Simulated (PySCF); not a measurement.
## Unknowns

- GIAO PBE0/pcSseg-1 shieldings
- J: B3LYP/pcJ-1 (spin–dipole term left out of most H,H and C,H couplings)
- geometry: GFN2-xTB
- program: PySCF 2.14.0 with density-fitted response routines
- one averaged value for each set of equivalent atoms, a single conformation, gas phase, non-relativistic

References, each an isolated molecule treated in the same way: ¹H (σref 31.72), ¹³C (σref 186.93) against TMS. Multiplet labels drop J under 1 Hz and among equivalent protons, and merge close values. Unscaled 3J(H,H) run several per cent high. Splittings of carbon signals by F and P are missing where no couplings were computed. Where no couplings were computed, multiplicities follow the n + 1 count of equivalent neighbours, and m marks all less simple cases (inequivalent or close neighbours, rings, F or P nearby). One-bond C–F couplings are unscaled and too large by tens of Hz. Shifts are as computed. Against solution values, carbons near 30 ppm lie about +3 ppm off and those near 130 ppm about +5 ppm. Of 1211 compounds with measured shifts, 218 miss one by over three times the rms of a fit or turn the order of signals round; such compounds aren't used in these exercises. OH and NH positions are gas-phase values without hydrogen bonding to other molecules.

(1) C4H11N2OP. ¹H NMR (400 MHz, computed): δ 4.41 (m, 2H), 3.57 (m, 2H), 2.07 (m, 2H), 1.79 (br s, 2H), 1.68 (br s, 1H), 1.12 (m, 2H). ¹³C{¹H} NMR (computed): δ 68.7, 38.2. Give a structure.

(2) C4H5F3. ¹H NMR (600 MHz, computed): δ 6.24 (ddt, J = 17.9, 11.6, 7.7 Hz, 1H), 5.66 (dt, J = 17.9, 1.7 Hz, 1H), 5.66 (dtq, J = 11.6, 1.6, 1.1 Hz, 1H), 2.88 (qdt, J = 8.8, 7.7, 1.7 Hz, 2H). ¹³C{¹H} NMR (computed): δ 137.1 (CH, q, J = 2.8 Hz), 135.0 (C, q, J = 344.3 Hz), 128.9 (CH2), 45.1 (CH2, q, J = 28.5 Hz). Identify the compound.

Results:

(1) `N=P1(N)CCOCC1`. 2 carbon signals for 4 carbons: some carbons are equivalent by symmetry or fast rotation. Carbon types of the structure: 4 × CH2, leaving 3 H on heteroatoms. δC 68.7: sp3 CH2 bonded to O; the inductive effect lowers its shielding. δH 4.41, 3.57: hydrogen on an sp3 CH2 bonded to O; its carbon carries O, an electronegative neighbour. δH 2.07, 1.12: hydrogen on an sp3 CH2 bonded to P. δH 1.79, 1.68: hydrogen on a nitrogen bonded to P; exchangeable, gas-phase position.

The shifts were computed for this structure.

(2) SMILES C=CCC(F)(F)F. Rings plus π bonds: 1 (no ring in the answer). 4 carbon signals for 4 carbons: no two carbons are equivalent. Carbon types of the structure: 1 × C, 1 × CH, 2 × CH2, which accounts for all hydrogens. δC 137.1: alkene CH; the olefinic region. δC 135.0: CF3 carbon; 3 electronegative neighbours deshield it. δC 128.9: terminal =CH2 carbon; as expected for a trigonal carbon in a double bond. δH 5.66, 5.66: hydrogen on a terminal =CH2 carbon; attached to an sp2 carbon and in the plane of the double bond. The protons at 5.66 and 6.24 share a coupling of 17.9 Hz (vicinal, trans across C=C). The protons at 5.66 and 6.24 share a coupling of 11.6 Hz (vicinal, cis across C=C). The protons at 6.24 and 2.88 share a coupling of 7.7 Hz (vicinal).

The shifts were computed for this structure.

Wall-clock times: B3LYP/pcJ-1 indirect spin-spin coupling (12 atoms), 47 s; PBE0/pcSseg-1 NMR shielding (2 runs, 12 to 19 atoms), 13 to 97 s each. They ran on one thread (processor not recorded). Each time covers all that its run computed.
